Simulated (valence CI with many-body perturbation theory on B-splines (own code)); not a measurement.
## Ra39+: E2, M1 decay

Calculated by configuration interaction combined with many-body perturbation theory (CI+MBPT): three valence electrons over a frozen Dirac-Fock core [Kr] 4d10, radial functions for each j: 7 s, 7 p, 7 d, 7 f, 4 g, 2 h, with the one-electron correlation potential Σ1 (screened to all orders), the two-electron term Σ2, the three-electron term Σ3, Breit, model QED; selected single and double excitations, second order for the rest, scaled by the run's own slope (own B-spline code, finite nucleus).

The last digits are not significant, and no measured levels were compared; by estimate large intervals hold to a few tenths of a per cent, small ones and those within an open d or f shell to about a per cent. Excitations out of the core, of the other parity, are not computed and may begin above about 225 eV (a cautious bound); beyond it only levels of the ground parity were kept, without lifetimes.

Lines 1 to 50 of 120 in falling wavelength, among levels below 16.525 Ry, chosen from the decays that carry over 1 % of a level's rate. Wavelengths and rates use the calculated energies. Electric multipoles are in the length gauge, E1 and E2 with the static RPA response of the core. Weak lines are less certain than strong ones. Lines between different terms over intervals too small for the method are left out, as are lines whose strength nearly cancels. Where a level lies close to another of its J and parity, the split of strength between their lines is uncertain.

Levels are named by their leading jj configuration (3d3/2^4 stands for four electrons in 3d with j = 3/2), which in mixed levels can hold well under half, so a name can repeat and another be missing. Letters in brackets count levels of one name in rising energy.

| λ vac (Å) | Upper | Lower | Type | A (s⁻¹) | Branch % |
| --- | --- | --- | --- | --- | --- |
| 4803 | (4f5/2^2 4f7/2) J=7/2 [a] | (4f5/2^2 4f7/2) J=9/2 [a] | M1 | 1.19e+02 | 5.2 |
| 3802 | (4f5/2^2 4f7/2) J=15/2 | (4f5/2^2 4f7/2) J=13/2 | M1 | 2.49e+02 | 100.0 |
| 3580 | (4f5/2 4f7/2^2) J=15/2 | (4f5/2 4f7/2^2) J=13/2 [a] | M1 | 1.54e+02 | 1.4 |
| 3518 | (4f5/2 4f7/2^2) J=1/2 | (4f5/2 4f7/2^2) J=3/2 [a] | M1 | 1.88e+02 | 1.7 |
| 3423 | (4f5/2^2 4f7/2) J=9/2 [b] | (4f5/2^2 4f7/2) J=7/2 [b] | M1 | 4.41e+02 | 15.8 |
| 3333 | (4f5/2^2 4f7/2) J=9/2 [a] | (4f5/2^2 4f7/2) J=11/2 [a] | M1 | 1.98e+02 | 1.9 |
| 3199 | (4f5/2^3) J=5/2 | (4f5/2^3) J=3/2 | M1 | 7.03e+01 | 98.1 |
| 2493 | (4f5/2^2 4f7/2) J=5/2 [a] | (4f5/2^3) J=5/2 | M1 | 3.54e+02 | 5.2 |
| 2425 | (4f5/2^2 4f7/2) J=1/2 | (4f5/2^2 4f7/2) J=3/2 [a] | M1 | 4.21e+02 | 5.3 |
| 2413 | (4f5/2^2 4f7/2) J=13/2 | (4f5/2^2 4f7/2) J=11/2 [a] | M1 | 1.78e+03 | 100.0 |
| 2392 | (4f5/2^2 4f7/2) J=3/2 [a] | (4f5/2^3) J=5/2 | M1 | 1.99e+02 | 3.2 |
| 2367 | (4f5/2 4f7/2^2) J=11/2 [b] | (4f5/2 4f7/2^2) J=9/2 [a] | M1 | 7.00e+02 | 6.7 |
| 2364 | (4f5/2^2 4f7/2) J=3/2 [b] | (4f5/2^2 4f7/2) J=3/2 [a] | M1 | 7.93e+02 | 18.6 |
| 2357 | (4f5/2 4f7/2^2) J=13/2 [b] | (4f5/2 4f7/2^2) J=11/2 [a] | M1 | 1.23e+02 | 1.6 |
| 2277 | (4f5/2 4f7/2^2) J=7/2 [d] | (4f5/2 4f7/2^2) J=5/2 [b] | M1 | 7.43e+02 | 5.4 |
| 2273 | (4f5/2^2 4f7/2) J=3/2 [b] | (4f5/2^2 4f7/2) J=5/2 [a] | M1 | 2.07e+02 | 4.9 |
| 2211 | (4f5/2^2 4f7/2) J=5/2 [b] | (4f5/2^2 4f7/2) J=5/2 [a] | M1 | 2.22e+02 | 2.3 |
| 2172 | (4f5/2 4f7/2^2) J=11/2 [a] | (4f5/2^2 4f7/2) J=11/2 [b] | M1 | 2.46e+02 | 2.1 |
| 2001 | (4f5/2^2 4f7/2) J=11/2 [b] | (4f5/2^2 4f7/2) J=13/2 | M1 | 2.22e+02 | 10.9 |
| 1999 | (4f5/2^2 4f7/2) J=9/2 [b] | (4f5/2^2 4f7/2) J=7/2 [a] | M1 | 7.06e+01 | 2.5 |
| 1948 | (4f5/2 4f7/2^2) J=3/2 [a] | (4f5/2^2 4f7/2) J=5/2 [b] | M1 | 8.80e+02 | 4.7 |
| 1867 | (4f5/2 4f7/2^2) J=17/2 | (4f5/2 4f7/2^2) J=15/2 | M1 | 9.79e+02 | 14.3 |
| 1762 | (4f5/2 4f7/2^2) J=9/2 [a] | (4f5/2^2 4f7/2) J=7/2 [b] | M1 | 8.06e+02 | 3.9 |
| 1628 | (4f5/2^2 4f7/2) J=11/2 [b] | (4f5/2^2 4f7/2) J=9/2 [a] | M1 | 7.56e+02 | 37.1 |
| 1615 | (4f5/2 4f7/2^2) J=7/2 [a] | (4f5/2^2 4f7/2) J=7/2 [b] | M1 | 5.67e+02 | 3.1 |
| 1580 | (4f5/2 4f7/2^2) J=13/2 [a] | (4f5/2^2 4f7/2) J=13/2 | M1 | 2.06e+03 | 8.7 |
| 1565 | (4f5/2^2 4f7/2) J=7/2 [b] | (4f5/2^3) J=5/2 | M1 | 7.74e+03 | 94.1 |
| 1547 | (4f5/2 4f7/2^2) J=9/2 [b] | (4f5/2^2 4f7/2) J=9/2 [b] | M1 | 3.46e+03 | 21.9 |
| 1541 | (4f5/2 4f7/2^2) J=15/2 | (4f5/2^2 4f7/2) J=15/2 | M1 | 4.41e+03 | 38.6 |
| 1515 | (4f5/2 4f7/2^2) J=7/2 [c] | (4f5/2 4f7/2^2) J=7/2 [b] | M1 | 1.07e+03 | 9.6 |
| 1498 | (4f5/2 4f7/2^2) J=5/2 [a] | (4f5/2^2 4f7/2) J=3/2 [b] | M1 | 1.27e+03 | 9.5 |
| 1475 | (4f5/2 4f7/2^2) J=7/2 [b] | (4f5/2^2 4f7/2) J=9/2 [b] | M1 | 3.64e+02 | 5.3 |
| 1446 | (4f5/2 4f7/2^2) J=7/2 [c] | (4f5/2 4f7/2^2) J=9/2 [b] | M1 | 6.96e+02 | 6.2 |
| 1433 | (4f5/2 4f7/2^2) J=11/2 [b] | (4f5/2^2 4f7/2) J=9/2 [b] | M1 | 1.48e+03 | 14.2 |
| 1412 | (4f5/2^2 4f7/2) J=9/2 [b] | (4f5/2^2 4f7/2) J=9/2 [a] | M1 | 1.60e+03 | 57.4 |
| 1401 | (4f5/2^2 4f7/2) J=5/2 [a] | (4f5/2^3) J=3/2 | M1 | 6.49e+03 | 94.8 |
| 1369 | (4f5/2^2 4f7/2) J=3/2 [a] | (4f5/2^3) J=3/2 | M1 | 6.09e+03 | 96.8 |
| 1344 | (4f5/2 4f7/2^2) J=7/2 [d] | (4f5/2 4f7/2^2) J=7/2 [b] | M1 | 2.26e+03 | 16.5 |
| 1330 | (4f5/2 4f7/2^2) J=13/2 [b] | (4f5/2 4f7/2^2) J=13/2 [a] | M1 | 6.76e+02 | 8.9 |
| 1323 | (4f5/2 4f7/2^2) J=7/2 [b] | (4f5/2^2 4f7/2) J=5/2 [b] | M1 | 4.76e+03 | 69.4 |
| 1317 | (4f5/2^2 4f7/2) J=11/2 [a] | (4f5/2^3) J=9/2 | M1 | 1.41e+04 | 100.0 |
| 1289 | (4f5/2 4f7/2^2) J=9/2 [a] | (4f5/2^2 4f7/2) J=7/2 [a] | M1 | 4.50e+03 | 21.6 |
| 1262 | (4f5/2 4f7/2^2) J=11/2 [b] | (4f5/2^2 4f7/2) J=11/2 [b] | M1 | 6.38e+03 | 61.2 |
| 1237 | (4f7/2^3) J=9/2 | (4f5/2 4f7/2^2) J=11/2 [a] | M1 | 1.23e+03 | 6.0 |
| 1234 | (4f5/2 4f7/2^2) J=1/2 | (4f5/2^2 4f7/2) J=3/2 [b] | M1 | 8.48e+03 | 75.4 |
| 1218 | (4f5/2 4f7/2^2) J=1/2 | (4f5/2^2 4f7/2) J=1/2 | M1 | 1.22e+03 | 10.8 |
| 1212 | (4f7/2^3) J=15/2 | (4f5/2 4f7/2^2) J=15/2 | M1 | 7.13e+03 | 27.3 |
| 1209 | (4f5/2 4f7/2^2) J=7/2 [a] | (4f5/2^2 4f7/2) J=7/2 [a] | M1 | 4.39e+03 | 24.4 |
| 1195 | (4f5/2^3) J=5/2 | (4f5/2^3) J=9/2 | E2 | 1.36e+00 | 1.9 |
| 1189 | (4f5/2^2 4f7/2) J=3/2 [b] | (4f5/2^3) J=5/2 | M1 | 2.93e+03 | 68.8 |

Timing: the run behind this took 64 s on one thread of Intel Xeon at 2.3 GHz. The host was shared with other jobs.
